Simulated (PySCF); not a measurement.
PySCF was given this input:
```python
from pyscf import gto, scf, dft

mol = gto.M(
    atom='''
C     0.00000000    0.00000000    0.00000000
''',
    basis='6-311g**',
    spin=2,
    verbose=5,
)

mf = dft.UKS(mol)
mf.xc = 'b3lyp'
mf.kernel()
mf.analyze()
```

Q: What does this run give for the total energy?

A: 
The total energy is -37.8560 Eh.

It belongs to the triplet state, with two unpaired 2p electrons.
